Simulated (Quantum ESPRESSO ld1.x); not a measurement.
Lr70+, configuration [Ar] 3d10 4s2 4p3.

Method: scalar-relativistic Kohn-Sham, LDA (Slater exchange, Perdew-Wang correlation), spin-polarised, spherical densities, point nucleus; open shells are filled with parallel spins first; computed with ld1.x of Quantum ESPRESSO 7.5.

Energy parts (Ry):
| part | energy |
|---|---|
| total | -66018.428 |
| kinetic | 84806.671 |
| electron-nucleus | -159891.310 |
| Hartree | 9816.381 |
| exchange-correlation | -750.169 |

Orbitals (lengths in bohr, moments of r in powers of bohr; r(max) is where P^2 peaks; r(90%) holds 90 % of the orbital's charge):
orbital,occ.,eigenvalue (Ry),r(90%),<r^4>,r(max)
1s up,1,-11681.0,0.0214,1.033e-07,0.006458
1s down,1,-11680.5,0.0214,1.033e-07,0.006457
2s up,1,-2558.66,0.0750,0.00001322,0.04001
2s down,1,-2558.39,0.0750,0.00001322,0.04001
2p up,3,-2091.59,0.0759,0.00001387,0.03563
2p down,3,-2091.24,0.0759,0.00001387,0.03563
3s up,1,-904.128,0.179,0.0004380,0.1136
3s down,1,-903.754,0.179,0.0004373,0.1136
3p up,3,-775.995,0.192,0.0005645,0.1192
3p down,3,-775.573,0.192,0.0005630,0.1192
3d up,5,-689.388,0.180,0.0004265,0.09752
3d down,5,-689.006,0.179,0.0004251,0.09752
4s up,1,-442.581,0.343,0.006030,0.2398
4s down,1,-441.047,0.342,0.006023,0.2396
4p up,3,-394.835,0.367,0.007883,0.2566
4p down,0,-393.259,0.367,0.007890,0.2563

The highest occupied level is 4p up at -5372.0 eV. The density falls to 0.001 e/bohr^3 at r = 0.67 bohr.

Time and hardware: the calculation behind this took 1.6 s (wall time) on one thread (processor not recorded).
